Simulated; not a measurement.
Reactions of `C[Si](Cl)(Cl)[GeH3]`.

Calculated with an electronic-structure code (gas phase, PBE0-D4/def2-TZVP geometries, no zero-point term in ΔE). CCSD(T)/CBS is the MP2 limit (def2-TZVPP, def2-QZVPP) plus CCSD(T) − MP2 in def2-TZVPP, frozen cores. This one scheme is used for every species. DFT in def2-TZVPP. B3LYP here is the variant with VWN-RPA as its local correlation; programs differ in this. Elements past krypton have def2 core potentials. For Ge, Se, Ta outer-core shells are correlated without core-valence functions, which leaves a few kJ/mol of doubt a bond. Scalar relativity is left out up to krypton. Each species was taken in one conformer, which may not be the lowest.

```
                                                                                                     reaction  CCSD(T)/CBS(def2) (kJ/mol)
                            `C[Si](Cl)(Cl)[GeH3]` + `C[B](C)[AlH2]` → `C[B]([AlH2])[GeH3]` + `C[Si](C)(Cl)Cl`                           1
                                                             `C[Si](Cl)(Cl)[GeH3]` → `C[Si]Cl` + `[Cl][GeH3]`                         243
                                                       `C[Si](Cl)(Cl)[GeH3]` + H₂ → `Cl[SiH](Cl)[GeH3]` + CH₄                         -11
                                        `C[Si](Cl)(Cl)[GeH3]` + `BN(C)C` → `B[N](C)[GeH3]` + `C[Si](C)(Cl)Cl`                           ?
                                      `C[Si](Cl)(Cl)[GeH3]` + `C[SiH2]F` → `C[SiH](F)[GeH3]` + `C[SiH](Cl)Cl`                           6
`C[Si](Cl)(Cl)[GeH3]` + `[NH]=[Ta]([NH2])([NH2])[NH2]` → `C[N]=[Ta]([NH2])([NH2])[NH2]` + `Cl[SiH](Cl)[GeH3]`                           ?
                                                        `C[Si](Cl)(Cl)[GeH3]` → `[CH3][Ge]([SiH3])([Cl])[Cl]`                          51
                              `C[Si](Cl)(Cl)[GeH3]` + `C[SiH](F)C#N` → `C[Si](Cl)(Cl)C#N` + `C[SiH](F)[GeH3]`                           ?
                                                     `C[Si](Cl)(Cl)[GeH3]` + H–F → `C[Si](F)(Cl)[GeH3]` + HCl                         -35
                                   `C[Si](Cl)(Cl)[GeH3]` + `C[Se]BCl` → `C[Se][BH][GeH3]` + `C[Si](Cl)(Cl)Cl`                         -10
```

**Question.** Fill in the missing values. (An estimate is asked.)

**Answer.** Computed: `C[Si](Cl)(Cl)[GeH3]` + `BN(C)C` → `B[N](C)[GeH3]` + `C[Si](C)(Cl)Cl`: -60.4 kJ/mol; `C[Si](Cl)(Cl)[GeH3]` + `[NH]=[Ta]([NH2])([NH2])[NH2]` → `C[N]=[Ta]([NH2])([NH2])[NH2]` + `Cl[SiH](Cl)[GeH3]`: +75.7 kJ/mol; `C[Si](Cl)(Cl)[GeH3]` + `C[SiH](F)C#N` → `C[Si](Cl)(Cl)C#N` + `C[SiH](F)[GeH3]`: +17.3 kJ/mol.

Largest T1 diagnostic: 0.018, for `[NH]=[Ta]([NH2])([NH2])[NH2]`.

Wall times of runs on species here (2 to 15 atoms): CCSD(T)/def2-QZVPP single point (4 runs), 0.15 to 4.8 s each on 2 threads; MP2/def2-QZVPP single point (21 runs), 2.9 to 55 s each on 2 to 4 threads, plus one NVIDIA H100 GPU for 5 of the runs; PBE0-D4/def2-TZVP relaxation (25 runs), 0.15 s to 2.5 min each on 2 to 4 threads, plus one NVIDIA H100 GPU for 5 of the runs; PBE0-D4/def2-TZVP vibrational analysis (23 runs), 0.15 s to 5 min each on 2 to 4 threads, plus one NVIDIA H100 GPU for 4 of the runs. They ran on various AMD EPYC, Arm Neoverse and Intel Xeon processors (where recorded). Some hosts and some GPUs were shared with other jobs. The program was a development build.
